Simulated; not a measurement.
Consider the substitution at a C–C bond: `CCC(C)N` + `[CH3][GeH]([OH])[F]` → `CC[O][GeH]([CH3])[F]` + `CCN`.

Program: an electronic-structure code. Geometries: PBE0-D4/def2-TZVP. ΔE: electronic, gas phase. CCSD(T)/CBS is the MP2 limit (def2-TZVPP, def2-QZVPP) plus CCSD(T) − MP2 in def2-TZVPP, frozen cores. Functionals use def2-TZVPP. For Ge outer-core shells are correlated without core-valence functions, which leaves a few kJ/mol of doubt a bond. Scalar relativity is left out up to krypton. One conformer a species, not always the lowest.

Q: Is it downhill or uphill in electronic energy at CCSD(T)/CBS, and by how much? (Estimate.)

A: The calculation gave: Uphill: ΔE = +53.3 kJ/mol.

Q: What do these levels give: PBE-D4, ωB97M-V, r2SCAN, MP2/def2-TZVPP, SCS-MP2/def2-QZVPP, MP2/CBS(def2)? (Estimate.)

A: Computed: PBE-D4 47.4, ωB97M-V 50.6, r2SCAN 47.9, MP2/def2-TZVPP 58.1, SCS-MP2/def2-QZVPP 52.3, MP2/CBS(def2) 59.9 kJ/mol.

Largest T1 diagnostic among the species: 0.011.

The D4 term adds +4.6 kJ/mol with B3LYP and +2.4 kJ/mol with PBE0; it sums over pairs of atoms, weighted by their polarisabilities, and B3LYP, whose exchange is more repulsive, gets the larger term. From PBE to PBE0 (25 % exact exchange), in def2-TZVPP and without D4, ΔE moves by +3.1 kJ/mol. In def2-TZVPP, CCSD(T) changes the Hartree–Fock value by +16.2 kJ/mol (the triples alone add +1.5 kJ/mol) and MP2 changes it by +22.8 kJ/mol.

B3LYP here is the variant with VWN-RPA as its local correlation; programs differ in this.

Wall-clock times of runs on species here (9 to 16 atoms): PBE-D4/def2-TZVPP single point (4 runs), 1.2 to 3.7 s each on 2 to 4 threads, plus one NVIDIA H100 GPU for one of the runs; PBE0-D4/def2-TZVP vibrational analysis (3 runs), 47 s to 4 min each on 2 to 4 threads. They ran on various AMD EPYC, Arm Neoverse and Intel Xeon processors (where recorded). Some hosts and some GPUs were shared with other jobs. The program was a development build.
